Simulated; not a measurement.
System: trihydroxy(methoxy)silane, CH6O4Si, charge 0, multiplicity 1. 
Structure (B3LYP-D3(BJ)/def2-TZVP minimum search):
SMILES: CO[Si](O)(O)O
```xyz
12

C      2.1679     0.1378    -0.7755
O      0.7912     0.4715    -0.9006
Si    -0.3771    -0.0120     0.1235
O     -0.7248    -1.6115     0.0844
O      0.1625     0.3062     1.6341
O     -1.7411     0.7785    -0.3119
H      2.7174     0.6934    -1.5347
H      2.5480     0.4076     0.2121
H      2.3250    -0.9318    -0.9374
H     -1.3147    -1.9128    -0.6111
H     -0.2605    -0.1570     2.3610
H     -1.6453     1.6851    -0.6138
```
Charge 0, spin multiplicity 1.

Basis-set convergence of Hartree-Fock and CCSD correlation energies (hartree) with the program. Cores are frozen in the correlated levels unless marked. Spin-orbit coupling is left out. No relativistic terms.

```
basis        functions       E(HF)  E(corr, CCSD)
-----------  ---------  ----------  -------------
cc-pV(D+d)Z        123  -629.96793       -1.01348
cc-pV(T+d)Z        273  -630.12413       -1.26986
cc-pV(Q+d)Z        519  -630.15730       -1.35714
```

Extrapolating the two largest sets (X = 3 and 4) as X^-3: E(corr) = (64·(-1.35714) - 27·(-1.26986))/37 = -1.4208 Eh, an estimate of the basis-set limit. The largest set recovers 95.5 % of it, the smallest 71.3 %.
